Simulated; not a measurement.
Reactions of CH7BO2Si (`BOC(O)[SiH3]`).

Program: an electronic-structure code. Geometries: PBE0-D4/def2-TZVP. ΔE: electronic, gas phase. CCSD(T)/CBS adds triple-zeta CCSD(T) − MP2 to the extrapolated MP2 energy (def2 sets, frozen cores). This one scheme is used for every species, atoms too. For atomizations the MP2-based limit and the directly extrapolated one differ by several kJ/mol either way, and by 10 to 25 for some Ge, Se and Sn compounds, so smaller differences from it don't rank the levels. DFT in def2-TZVPP. No spin–orbit coupling; open shells (•) take unrestricted orbitals. Spin–orbit coupling would lower the free atoms: a little for B, C, O, Si. For Br, Ga, Ge outer-core shells are correlated without core-valence functions, so the limit isn't a true one: a few kJ/mol of doubt a bond, and 10 to 20 or more in all where bonds break to atoms. Scalar relativity is left out up to krypton. Each species was taken in one conformer, which may not be the lowest.

```csv
reaction,MP2/CBS(def2) (kJ/mol),ωB97M-V (kJ/mol),PBE-D4 (kJ/mol),ωB97X-V (kJ/mol)
`BOC(O)[SiH3]` + H₂ → `BOCO` + SiH₄,-47,-51,-46,-54
`BOC(O)[SiH3]` → `COBO[SiH3]`,-315,-303,-285,-300
`BOC(O)[SiH3]` + `[OH][Al]([SH])[SH]` → `[SiH3][O][Al]([SH])[SH]` + `BOCO`,-144,-139,-123,-140
`BOC(O)[SiH3]` + HBr → `OC([SiH3])Br` + `BO`,-35,-23,-29,-20
`BOC(O)[SiH3]` → `BOCO` + `[SiH2]`,223,202,211,215
`BOC(O)[SiH3]` + `C[CH](F)[GeH3]` → `B[CH](F)[GeH3]` + `COC(O)[SiH3]`,183,174,164,175
`BOC(O)[SiH3]` + `[OH][AlH][CH2]F` → `F[CH2][AlH][O][SiH3]` + `BOCO`,-140,-135,-120,-137
`BOC(O)[SiH3]` + `[OH][GaH][SH]` → `[SiH3][O][GaH][SH]` + `BOCO`,-137,-131,-117,-132
`BOC(O)[SiH3]` → B• + C• + 7 H• + 2 O• + Si•,4361,4313,4356,4312
`BOC(O)[SiH3]` + H–F → `OC(F)[SiH3]` + `BO`,4,-11,-9,-12
```

Give the CCSD(T)/CBS values in the same order. (An estimate is asked.)

Computed: -51, -307, -141, -27, 205, 180, -138, -134, 4295, 0 kJ/mol.

Largest T1 diagnostic: 0.014, for `[SiH2]`.

Wall-clock times of runs on species here (2 to 13 atoms): PBE-D4/def2-TZVPP single point (20 runs), 0.1 to 3.2 s each on 2 to 4 threads; PBE0-D4/def2-TZVP vibrational analysis (18 runs), 0.15 s to 3 min each on 2 to 4 threads, plus one NVIDIA H100 GPU for one of the runs. They ran on various AMD EPYC, Arm Neoverse and Intel Xeon processors (where recorded). Some hosts and some GPUs were shared, so the times are rough. The program was a development build.
